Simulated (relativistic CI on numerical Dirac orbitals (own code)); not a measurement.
Line list: Electric-dipole lines, Fr²⁹⁺

Method of calculation: Dirac-Coulomb-Breit CI, separate exchange-only KLI orbitals for each configuration, model QED, unscaled Slater integrals (own radial code, finite nucleus).

CI space (outside the closed core [Ar] 3d10): 4s2 4p6 4d10 4f12, 4s2 4p6 4d10 4f11 5s, 4s2 4p6 4d9 4f13, 4s2 4p6 4d10 4f10 5s2, 4s2 4p6 4d10 4f11 5p, 4s2 4p6 4d10 4f10 5s 5p, 4s2 4p6 4d8 4f14, 4s2 4p6 4d10 4f10 5p2, 4s2 4p6 4d10 4f11 5d, 4s2 4p6 4d10 4f10 5s 5d, 4s2 4p5 4d10 4f13, 4s2 4p6 4d9 4f11 5s2, 4s2 4p6 4d9 4f12 5s, 4s2 4p6 4d10 4f11 5f, 4s2 4p6 4d10 4f11 6s, 4s 4p6 4d10 4f13, 4s2 4p6 4d9 4f12 5p, 4s2 4p6 4d10 4f11 6p, 4s2 4p4 4d10 4f14, 4s2 4p6 4d8 4f13 5s, 4s2 4p6 4d10 4f11 5g, 4s2 4p6 4d10 4f11 6d, 4s2 4p6 4d10 4f11 7s, 4s2 4p5 4d9 4f14, 4s2 4p6 4d10 4f11 6g, 4s2 4p5 4d10 4f12 5s, 4p6 4d10 4f14, 4s 4p6 4d10 4f11 5s2, 4s 4p6 4d9 4f14, 4s 4p6 4d9 4f13 5s, 4s 4p6 4d10 4f12 5s, 4s2 4p4 4d10 4f13 5s, 4s 4p5 4d10 4f14, 4s 4p5 4d10 4f13 5s, 4s 4p6 4d10 4f12 6s. Levels of other configurations are missing.

```
λ vac (Å)                            Lower                             Upper   A (s⁻¹)  log gf  S velocity/length
   105.34  4s2 4p6 4d10 4f11 5s 3L°_9 [56]   4s2 4p6 4d10 4f11 5p 3L_9 [268]  1.65e+11    0.72               0.94
   106.19  4s2 4p6 4d10 4f11 5s 3H°_6 [18]   4s2 4p6 4d10 4f11 5p 3H_6 [190]  1.02e+11    0.35               0.93
   106.20  4s2 4p6 4d10 4f11 5s 3K°_8 [36]   4s2 4p6 4d10 4f11 5p 3K_8 [226]  1.35e+11    0.59               0.94
   106.38  4s2 4p6 4d10 4f11 5s 5I°_8 [14]   4s2 4p6 4d10 4f11 5p 3I_7 [180]  5.26e+10    0.13               0.79
   106.38  4s2 4p6 4d10 4f11 5s 3L°_8 [58]   4s2 4p6 4d10 4f11 5p 3L_8 [265]  1.36e+11    0.59               0.93
   106.52  4s2 4p6 4d10 4f11 5s 5I°_8 [14]   4s2 4p6 4d10 4f11 5p 5I_8 [179]  1.47e+11    0.63               0.94
   106.85  4s2 4p6 4d10 4f11 5s 3H°_6 [18]   4s2 4p6 4d10 4f11 5p 3I_7 [187]  2.17e+11    0.75               1.08
   106.86  4s2 4p6 4d10 4f11 5s 3P°_2 [20]   4s2 4p6 4d10 4f11 5p 3D_3 [192]  2.15e+11    0.41               0.98
   106.88  4s2 4p6 4d10 4f11 5s 5G°_5 [38]   4s2 4p6 4d10 4f11 5p 5H_6 [225]  2.07e+11    0.66               1.06
   106.93  4s2 4p6 4d10 4f11 5s 3F°_4 [33]   4s2 4p6 4d10 4f11 5p 3H_5 [219]  1.40e+11    0.42               1.04
   107.15  4s2 4p6 4d10 4f11 5s 5I°_7 [22]   4s2 4p6 4d10 4f11 5p 5I_7 [195]  1.43e+11    0.57               0.94
   107.25  4s2 4p6 4d10 4f11 5s 3G°_4 [17]   4s2 4p6 4d10 4f11 5p 3G_3 [185]  2.11e+11    0.41               0.85
   107.25  4s2 4p6 4d10 4f11 5s 3H°_5 [19]   4s2 4p6 4d10 4f11 5p 3G_4 [188]  1.81e+11    0.45               0.83
   107.47  4s2 4p6 4d10 4f11 5s 5G°_6 [29]   4s2 4p6 4d10 4f11 5p 5H_7 [208]  2.16e+11    0.75               1.09
   107.52  4s2 4p6 4d10 4f11 5s 3F°_4 [28]   4s2 4p6 4d10 4f11 5p 5G_5 [207]  1.23e+11    0.37               1.03
   107.52  4s2 4p6 4d10 4f11 5s 5F°_5 [16]   4s2 4p6 4d10 4f11 5p 3H_6 [183]  1.76e+11    0.60               1.06
   107.61  4s2 4p6 4d10 4f11 5s 5I°_6 [23]   4s2 4p6 4d10 4f11 5p 3H_5 [196]  1.76e+11    0.53               0.82
   107.68  4s2 4p6 4d10 4f11 5s 3G°_4 [17]   4s2 4p6 4d10 4f11 5p 3F_4 [184]  1.39e+11    0.34               0.93
   107.69  4s2 4p6 4d10 4f11 5s 5I°_6 [23]   4s2 4p6 4d10 4f11 5p 5I_7 [195]  8.59e+10    0.35               1.09
   107.75  4s2 4p6 4d10 4f11 5s 5I°_8 [14]   4s2 4p6 4d10 4f11 5p 5K_9 [178]  2.34e+11    0.89               1.13
   107.78  4s2 4p6 4d10 4f11 5s 5F°_5 [27]   4s2 4p6 4d10 4f11 5p 5G_6 [203]  1.89e+11    0.63               1.07
   107.79  4s2 4p6 4d10 4f11 5s 5F°_5 [27]   4s2 4p6 4d10 4f11 5p 5F_5 [202]  1.16e+11    0.35               0.93
   107.80  4s2 4p6 4d10 4f11 5s 5F°_5 [16]   4s2 4p6 4d10 4f11 5p 3G_5 [182]  1.12e+11    0.33               0.93
   107.81  4s2 4p6 4d10 4f11 5s 3I°_7 [68]   4s2 4p6 4d10 4f11 5p 3K_8 [281]  1.83e+11    0.73               1.13
   107.82  4s2 4p6 4d10 4f11 5s 3K°_7 [37]   4s2 4p6 4d10 4f11 5p 3K_7 [222]  1.33e+11    0.54               0.93
   107.92  4s2 4p6 4d10 4f11 5s 3D°_3 [24]   4s2 4p6 4d10 4f11 5p 3F_4 [197]  1.88e+11    0.47               1.01
   107.94  4s2 4p6 4d10 4f11 5s 5I°_6 [23]   4s2 4p6 4d10 4f11 5p 3I_6 [194]  1.43e+11    0.51               0.93
   107.99  4s2 4p6 4d10 4f11 5s 5G°_5 [30]   4s2 4p6 4d10 4f11 5p 5F_5 [209]  1.21e+11    0.37               0.93
   108.06  4s2 4p6 4d10 4f11 5s 5I°_7 [22]   4s2 4p6 4d10 4f11 5p 5K_8 [191]  2.26e+11    0.83               1.12
   108.07  4s2 4p6 4d10 4f11 5s 3H°_5 [19]   4s2 4p6 4d10 4f11 5p 3G_5 [186]  1.20e+11    0.36               0.92
   108.08  4s2 4p6 4d10 4f11 5s 3I°_7 [15]   4s2 4p6 4d10 4f11 5p 3H_6 [181]  2.08e+11    0.68               0.81
   108.18  4s2 4p6 4d10 4f11 5s 3I°_7 [15]   4s2 4p6 4d10 4f11 5p 3I_7 [180]  1.52e+11    0.60               0.94
   108.33  4s2 4p6 4d10 4f11 5s 3I°_7 [15]   4s2 4p6 4d10 4f11 5p 5I_8 [179]  8.53e+10    0.41               1.09
   108.36  4s2 4p6 4d10 4f11 5s 3I°_7 [45]   4s2 4p6 4d10 4f11 5p 3K_8 [233]  1.73e+11    0.71               1.12
   108.49  4s2 4p6 4d10 4f11 5s 3K°_8 [36]   4s2 4p6 4d10 4f11 5p 3L_9 [213]  2.29e+11    0.89               1.15
   108.75  4s2 4p6 4d10 4f11 5s 3G°_4 [17]   4s2 4p6 4d10 4f11 5p 3G_5 [182]  8.69e+10    0.23               1.04
   109.23  4s2 4p6 4d10 4f11 5s 3L°_9 [56]  4s2 4p6 4d10 4f11 5p 3M_10 [237]  2.27e+11    0.93               1.18
   109.40  4s2 4p6 4d10 4f11 5s 1L°_8 [75]   4s2 4p6 4d10 4f11 5p 3M_9 [289]  2.24e+11    0.88               1.17
   201.39  4s2 4p6 4d10 4f11 5s 5I°_8 [14]    4s2 4p6 4d10 4f11 5p 3K_8 [97]  1.29e+10    0.13               0.92
   205.30  4s2 4p6 4d10 4f11 5s 3H°_6 [18]   4s2 4p6 4d10 4f11 5p 3G_5 [100]  2.27e+10    0.20               0.67
   205.53  4s2 4p6 4d10 4f11 5s 5I°_8 [14]    4s2 4p6 4d10 4f11 5p 5H_7 [96]  2.34e+10    0.35               0.63
   205.80  4s2 4p6 4d10 4f11 5s 3H°_5 [19]   4s2 4p6 4d10 4f11 5p 3H_6 [101]  1.91e+10    0.20               1.18
   206.05  4s2 4p6 4d10 4f11 5s 5I°_7 [22]   4s2 4p6 4d10 4f11 5p 5H_6 [104]  2.16e+10    0.25               0.64
   206.51  4s2 4p6 4d10 4f11 5s 5I°_6 [23]   4s2 4p6 4d10 4f11 5p 5K_7 [105]  1.82e+10    0.24               1.27
   207.95  4s2 4p6 4d10 4f11 5s 3I°_7 [15]    4s2 4p6 4d10 4f11 5p 3K_8 [97]  1.92e+10    0.33               1.27
```

Terms are leading LS components. Brackets give the number of a level in order of energy, since labels repeat. The list gives strong lines, with weight on those to low levels, among the lowest 400 of 9968 levels, so that lines to higher ones, which can be the strongest, are missing. Levels whose partners in the same complex of configurations lie outside the list can be far off, and so can their lines. Rates are taken at the computed energies, electric ones in the length gauge. A velocity-to-length ratio far from 1 marks an uncertain rate.

At this charge energies of transitions that change n are usually good to better than 1 %, and those within a shell (Δn = 0) to a few per cent. Terms inside the open d or f shell come out 10 to 20 % too wide with unscaled integrals.

LS names give the leading component of a level, which can be under half, so a name can repeat, a term be missing and a line seem to break the LS rules.

Run time: the calculation behind this needed 26 s (wall time) on one thread (processor not recorded).
